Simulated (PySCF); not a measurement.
Species: C₆H₄BF₃.
SMILES with atom numbers: `[F:1][B:2]([F:3])[c:4]1[cH:5][cH:6][cH:7][c:8]([F:9])[cH:10]1`

Geometry (PBE0-D3(BJ)/def2-SVP, Å), atoms numbered from 1 in this order:
```xyz
14
C6H4BF3 angstrom
F      0.571   -3.249   -0.099
B      0.472   -2.193   -0.888
F      0.646   -2.392   -2.182
C      0.168   -0.781   -0.327
C      0.074    0.323   -1.189
C     -0.198    1.592   -0.684
C     -0.380    1.777    0.686
C     -0.286    0.679    1.534
F     -0.461    0.856    2.842
C     -0.016   -0.592    1.050
H      0.216    0.181   -2.262
H     -0.270    2.449   -1.357
H     -0.594    2.760    1.110
H      0.049   -1.428    1.751
```

NICS = −σ at a ghost point: NICS(0) at the centroid of the ring atoms, NICS(1) 1 Å to either side along the normal of their mean plane, zz for the tensor component along that normal. Level: GIAO B97-2/pcSseg-1 (PySCF, non-relativistic, gas phase) on the PBE0-D3(BJ)/def2-SVP geometry, one conformer.

Ring bond lengths (Å): C4–C5 1.404, C5–C6 1.393, C6–C7 1.394, C7–C8 1.391, C8–C10 1.387, C10–C4 1.402.

Give the NICS values of each ring in ppm.

```json
{"ring": "C4–C5–C6–C7–C8–C10", "type": "6-membered carbocycle; formal bonds all aromatic", "NICS(0)": "-9.7", "NICS(1), two faces": "-11.3 / -11.3", "NICS(1)zz, two faces": "-27.6 / -27.6", "rms pucker (Å)": "0.00", "centre to ring atoms, mean (Å)": "1.40"}
```

What can be read from them?

- C4–C5–C6–C7–C8–C10: mean NICS(1)zz -27.6 ppm, shielded. The ring is flat and has no four-coordinate atom; by the NICS criterion it is aromatic.

How equal are the bonds by HOMA? HOMA = 1 − mean of α(R − Ropt)² over the ring bonds, with Krygowski's 1993 parameters (CC: Ropt 1.388 Å, α 257.7 Å⁻²).

- C4–C5–C6–C7–C8–C10: HOMA 0.98 = 1 − EN − GEO, with mean bond length 1.395 Å, EN = α(Ropt − mean)² = 0.013 and GEO = α × variance = 0.009. The geometric and the magnetic index point the same way.

Give the inner angles of the rings.

- C4–C5–C6–C7–C8–C10: C4 119.3°, C5 120.5°, C6 120.2°, C7 119.1°, C8 121.6°, C10 119.4°; sum 720.0° against 720° for a flat convex ring.

How do the values depend on the level or the medium?

| level | NICS(0), C4–C5–C6–C7–C8–C10 | mean NICS(1)zz, C4–C5–C6–C7–C8–C10 |
| --- | --- | --- |
| B97-2/pcSseg-1, gas | -9.7 | -27.6 |
| PBE0/pcSseg-1, gas | -9.7 | -27.8 |

The geometry is the same throughout.

Wall times with 14 atoms in the input: B97-2/pcSseg-1 NMR shielding, 24 s; PBE0/pcSseg-1 NMR shielding, 32 s. They ran on one thread of Arm Neoverse V1. The times give a sense of scale, and aren't a controlled comparison. The machines were shared with other jobs, which can slow a run.
